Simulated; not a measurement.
`BOC[SiH3]` + `[OH][Ge][Cl]` → `[SiH3][O][Ge][Cl]` + `BOC` at 500 K and 1 bar (ligand exchange at the Si–C bond).

Program: an electronic-structure code. Geometries: PBE0-D4/def2-TZVP. ΔE: electronic, gas phase. CCSD(T)/CBS is the MP2 limit (def2-TZVPP, def2-QZVPP) plus CCSD(T) − MP2 in def2-TZVPP, frozen cores. For Ge outer-core shells are correlated without core-valence functions, which leaves a few kJ/mol of doubt a bond. Scalar relativity is left out up to krypton. One conformer a species, not always the lowest.

| species | CCSD(T)/CBS energy (Eh) | H − E (kJ/mol) | S (J/(mol·K)) |
| --- | --- | --- | --- |
| `BOC[SiH3]` | -431.31867 | 249.3 | 384.3 |
| `[OH][Ge][Cl]` | -2611.73425 | 64.8 | 325.3 |
| `[SiH3][O][Ge][Cl]` | -2902.05095 | 120.4 | 404.8 |
| `BOC` | -141.04597 | 196.3 | 305.9 |

H − E and S are ideal-gas, rigid-rotor, harmonic terms from PBE0-D4/def2-TZVP, for one conformer and one mirror image of each species. 1 Eh = 2625.50 kJ/mol, R = 8.31446 J/(mol·K).

Problem. By hand: ΔE, ΔH, ΔS and ΔG.

Solution. ΔE = (-2902.05095) + (-141.04597) − (-431.31867) − (-2611.73425) = -0.04400 Eh = -115.5 kJ/mol. Δ(H − E) = 120.4 + 196.3 − 249.3 − 64.8 = 2.6, so ΔH = -112.9 kJ/mol. ΔS = 404.8 + 305.9 − 384.3 − 325.3 = 1.1 J/(mol·K). ΔG = -112.9 − 500 × (1.1)/1000 = -113.5 kJ/mol.

Problem. By hand: the equilibrium constant, and the temperature at which ΔG would vanish if ΔH and ΔS stayed fixed.

Solution. log₁₀ K = −ΔG/(RT ln 10) = 11.9. ΔH and −TΔS have one sign here, so there is no such temperature. One of them is within its doubt of zero, so this could turn.

The number of gas molecules stays the same, so ΔS is small and ΔH decides. A doubt of 5 kJ/mol in ΔE shifts log₁₀ K by 0.5 here. Other conformers and mirror images would add mixing entropy, several J/(mol·K) or more a flexible species. These are equilibria of isolated gas molecules and say nothing of rates. Largest T1 diagnostic: 0.014 (customary marks: 0.02 for closed shells, 0.045 for open ones).

Wall-clock times of runs on species here (4 to 11 atoms): PBE0-D4/def2-TZVPP single point (4 runs), 1 to 4.8 s each; MP2/def2-QZVPP single point (3 runs), 5 to 30 s each; PBE0-D4/def2-TZVP relaxation (4 runs), 6 to 99 s each; PBE0-D4/def2-TZVP vibrational analysis (4 runs), 28 s to 2.8 min each. They ran on 2 to 4 threads of Arm Neoverse V1 (where recorded). Some hosts were shared with other jobs. The program was a development build.
